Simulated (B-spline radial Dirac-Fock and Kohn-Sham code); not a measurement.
# Photoemission from Ra²⁺ at 13300 eV, detector at θ = 54.7°, φ = 0°

System: the Ra²⁺ ion, configuration [Xe] 4f14 5d10 6s2 6p6. These are calculated numbers from a radial finite-basis atomic code; the model is Dirac-Hartree-Slater photoionisation with a Latter tail; cross sections with all multipoles, angular parameters from the dipole term and its interference with E2. Thresholds are orbital energies of the model. For linearly polarised light dσ/dΩ = σ/(4π) [1 + β P₂(cos θ) + (δ + γ cos²θ) sin θ cos φ], with θ from the polarisation vector and φ the angle between the beam and the projection of the electron momentum on the plane normal to the polarisation. The dipole factor is 1 + βP₂ and the non-dipole term is the rest of the bracket. Open shells are filled statistically over j.

The run's input, task.json:

```json
{"items": [{
  "Z": 88,
  "q": 2,
  "cfg": [[1, 0, 2], [2, 0, 2], [2, 1, 6], [3, 0, 2], [3, 1, 6], [3, 2, 10], [4, 0, 2], [4, 1, 6], [4, 2, 10], [4, 3, 14], [5, 0, 2], [5, 1, 6], [5, 2, 10], [6, 0, 2], [6, 1, 6]],
  "A": 226,
  "rrms": 5.7211,
  "do": "xps",
  "hv": [53.7, 60, 104.0, 108.0, 121.0, 200, 277.0, 367.0, 400.0, 403.0, 457.0, 552.0, 732.0, 800, 831.0, 877.0, 888.0, 967.0, 1000, 1253.6, 2000, 3420.0, 3440.0, 3520.0, 5310.0, 6000, 6960.0, 7290.0, 13300.0, 15000]
}]}
```

Launch: `python xray2_run.py task.json out`

```csv
subshell,threshold (eV),σ (kb),β,γ,δ,dipole factor,non-dipole term,dσ/dΩ (kb/sr)
3s,4808.6,2.99,1.88,-0.13,-0.006,1.002,-0.040,0.229
3p1/2,4495.8,3.98,1.58,0.37,0.006,1.001,+0.106,0.351
3p3/2,3786.4,6.54,1.72,0.54,0.040,1.002,+0.180,0.615
3d3/2,3271.5,3.37,1.28,1.59,0.189,1.001,+0.588,0.426
3d5/2,3123.6,4.21,1.12,1.60,0.216,1.001,+0.613,0.541
4s,1203.0,0.857,1.89,-0.19,-0.006,1.002,-0.058,0.0643
4p1/2,1061.9,1.01,1.60,0.59,0.003,1.001,+0.164,0.0937
4p3/2,880.1,1.61,1.75,0.77,0.033,1.002,+0.236,0.158
4d3/2,649.6,0.762,1.27,1.71,0.167,1.001,+0.604,0.0974
4d5/2,615.5,0.949,1.08,1.68,0.204,1.001,+0.623,0.123
4f5/2,312.2,0.0840,0.71,1.86,0.499,1.001,+0.914,0.0128
4f7/2,303.6,0.0999,0.67,1.81,0.523,1.001,+0.920,0.0153
5s,266.5,0.213,1.89,-0.19,-0.006,1.002,-0.057,0.0160
5p1/2,213.2,0.228,1.60,0.65,0.002,1.001,+0.178,0.0214
5p3/2,172.5,0.354,1.75,0.82,0.032,1.002,+0.249,0.0352
5d3/2,93.98,0.133,1.27,1.74,0.163,1.001,+0.606,0.0170
5d5/2,88.07,0.164,1.07,1.69,0.202,1.001,+0.625,0.0212
6s,52.13,0.0409,1.89,-0.19,-0.006,1.002,-0.057,0.00307
6p1/2,37.40,0.0367,1.60,0.66,0.002,1.001,+0.181,0.00346
6p3/2,31.03,0.0536,1.75,0.83,0.032,1.002,+0.251,0.00534
```
